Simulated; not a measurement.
Values are calculated unless marked as measured or tabulated.
Correlation energies from several functionals, in hartree. Species: Bh [Rn] 5f14 6d5 7s2; Yb2+ [Xe] 4f14; Sb4+ [Kr] 4d10 5s1; Rb [Kr] 5s1. Code: a radial shooting solver on a logarithmic mesh with Libxc functionals. Model: non-relativistic Kohn-Sham, exchange-only B88, spin-polarised, spherical densities, point nucleus. Every spin shell is full or empty, so the densities are truly spherical. Functionals are evaluated on that one density, not self-consistently.

functional       Bh     Yb2+     Sb4+       Rb
PW92        -11.538  -7.0453  -4.6708  -3.3432
PZ          -11.548  -7.0486  -4.6688  -3.3412
Wigner      -5.7059  -3.6929  -2.5226  -1.9267
Chachiyo    -11.419  -6.9649  -4.6118  -3.2955
PBE         -6.9741  -4.0930  -2.5905  -1.7969
PBEsol      -7.7577  -4.5925  -2.9279  -2.0533
PW91        -7.4555  -4.3993  -2.8041  -1.9490
TPSS        -6.9672  -4.0925  -2.5910  -1.7988
SCAN        -7.0471  -4.1490  -2.5736  -1.7971

Timing: 4 timed runs behind this took 0.21 to 0.38 s of wall time each, on one thread (processor not recorded).
